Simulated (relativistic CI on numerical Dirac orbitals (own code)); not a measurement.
## Charge states of radon

Method of calculation: Dirac-Coulomb-Breit CI, KLI orbitals optimised for each configuration, model QED (radiative potential, 1s self-energy scaled to tabulated hydrogen-like ionisation energies), valence Slater integrals scaled by 0.9 (own radial code, finite nucleus).

Each species is treated in one configuration, given outside its closed core. Radial values are for the open shell of highest l, unscaled and averaged over j; ζ includes the Breit term. Labels give the leading LS character, summed over repeated terms.

```tsv
Ion	Configuration	Its lowest level	LS weight (%)	Next level	E (cm⁻¹)	g_J	g√(J(J+1))	⟨r⟩ (bohr)	⟨r²⟩ (bohr²)
Rn²⁴⁺	4d¹⁰4f¹⁴5s²	¹S0	100				0.00		
Rn²⁵⁺	4d¹⁰4f¹⁴5s	²S1/2	100			1.999	1.73	0.6967	0.5406
Rn²⁶⁺	4d¹⁰4f¹⁴	¹S0	100				0.00		
Rn²⁷⁺	4d¹⁰4f¹³	²F°7/2	100	²F°5/2	58420	1.139	4.52	0.3817	0.1689
Rn²⁸⁺	4d¹⁰4f¹²	³H6	97	³F4	11483	1.157	7.50	0.3768	0.1642
Rn²⁹⁺	4d¹⁰4f¹¹	⁴I°15/2	87	J = 9/2 (mixed)	30426	1.178	9.41	0.3721	0.1598
Rn³⁰⁺	4d¹⁰4f¹⁰	⁵I8	68	J = 5 (mixed)	39751	1.200	10.18	0.3676	0.1557
Rn³¹⁺	4d¹⁰4f⁹	⁶H°15/2	53	J = 9/2 (mixed)	26237	1.245	9.94	0.3632	0.1517
Rn³²⁺	4d¹⁰4f⁸	?	?	?	?	?	?	?	?
Rn³³⁺	4d¹⁰4f⁷	J = 7/2 (mixed)	43	J = 7/2 (mixed)	49846	1.734	6.88	0.3549	0.1443
Rn³⁴⁺	4d¹⁰4f⁶	J = 0 (mixed)	44	J = 1 (mixed)	42523		0.00	0.3509	0.1409
Rn³⁵⁺	4d¹⁰4f⁵	J = 5/2 (mixed)	36	⁶H°7/2	45692	0.627	1.86	0.347	0.1376
Rn³⁶⁺	4d¹⁰4f⁴	⁵I4	57	J = 2 (mixed)	41958	0.712	3.18	0.3432	0.1345
Rn³⁷⁺	4d¹⁰4f³	⁴I°9/2	68	J = 3/2 (mixed)	50161	0.791	3.93	0.3396	0.1314
Rn³⁸⁺	4d¹⁰4f²	³H4	82	³F2	29391	0.834	3.73	0.336	0.1285
Rn³⁹⁺	4d¹⁰4f	²F°5/2	100	²F°7/2	81248	0.852	2.52	0.3326	0.1257
Rn⁴⁰⁺	4d¹⁰	¹S0	100				0.00		
Rn⁴¹⁺	4d⁹	²D5/2	100	²D3/2	306640	1.194	3.53	0.3507	0.1407
Rn⁴²⁺	4d⁸	³F4	86	J = 2 (mixed)	32226	1.209	5.41	0.3484	0.1389
Rn⁴³⁺	4d⁷	⁴F9/2	57	J = 3/2 (mixed)	46049	1.218	6.06	0.3462	0.1371
Rn⁴⁴⁺	4d⁶	J = 4 (mixed)	41	J = 2 (mixed)	28972	1.234	5.52	0.344	0.1354
Rn⁴⁵⁺	4d⁵	J = 5/2 (mixed)	26	J = 5/2 (mixed)	271560	1.264	3.74	0.3419	0.1337
Rn⁴⁶⁺	4d⁴	³P0	61	⁵D1	293080		0.00	0.3397	0.1321
Rn⁴⁷⁺	4d³	J = 3/2 (mixed)	42	⁴F5/2	299860	0.736	1.43	0.3376	0.1304
```

Question: Fill in the row of Rn³²⁺.

Answer: Its lowest level J = 6 (mixed); LS weight (%) 46; Next level J = 4 (mixed); E (cm⁻¹) 14148; g_J 1.361; g√(J(J+1)) 8.82; ⟨r⟩ (bohr) 0.359; ⟨r²⟩ (bohr²) 0.1479.

Timing: 24 timed runs behind this took 0.09 to 0.22 s of wall time each (median 0.12 s), on one thread (processor not recorded).
